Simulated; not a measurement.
Ru2+, configuration [Ar] 3d10 4s2 4p5.75 4d6.25 (fractional occupations, a model configuration). Calculated with a radial shooting solver on a logarithmic mesh with Libxc functionals: Dirac Kohn-Sham, PBE, spin-unpolarised, spherical densities, point nucleus; open shells are shared between the two j in proportion to 2j + 1.

Normalised radial functions P(r) = r R(r) (large component), r in bohr:

| r | 3d3/2 | 3d5/2 |
|---|---|---|
| 0.005613 | 0.0005 | 0.0004 |
| 0.007486 | 0.0010 | 0.0008 |
| 0.009984 | 0.0022 | 0.0018 |
| 0.01342 | 0.0048 | 0.0042 |
| 0.0179 | 0.0105 | 0.0094 |
| 0.02388 | 0.0222 | 0.0204 |
| 0.03185 | 0.0462 | 0.0432 |
| 0.04248 | 0.0933 | 0.0884 |
| 0.05711 | 0.1839 | 0.1763 |
| 0.07617 | 0.3371 | 0.3260 |
| 0.1016 | 0.5762 | 0.5616 |
| 0.1355 | 0.9021 | 0.8849 |
| 0.1807 | 1.2660 | 1.2492 |
| 0.243 | 1.5611 | 1.5493 |
| 0.3241 | 1.6248 | 1.6216 |
| 0.4323 | 1.3921 | 1.3978 |
| 0.5765 | 0.9441 | 0.9544 |
| 0.769 | 0.4822 | 0.4914 |
| 1.026 | 0.1736 | 0.1787 |
| 1.379 | 0.0382 | 0.0398 |
| 1.839 | 0.0049 | 0.0052 |
| 2.453 | 0.0003 | 0.0003 |
| 3.272 | 0.0000 | 0.0000 |
| 4.364 | 0.0000 | 0.0000 |
| 5.867 | 0.0000 | 0.0000 |
| 7.825 | 0.0000 | 0.0000 |
| 10.44 | 0.0000 | 0.0000 |

3d3/2: eigenvalue -296.53 eV, 0 radial nodes, <r> = 0.382 bohr, 90 % of the charge inside 0.608 bohr. 3d5/2: eigenvalue -292.20 eV, 0 radial nodes, <r> = 0.386 bohr, 90 % of the charge inside 0.613 bohr.

Run time: the run behind this took 0.17 s of wall time on one thread (processor not recorded).
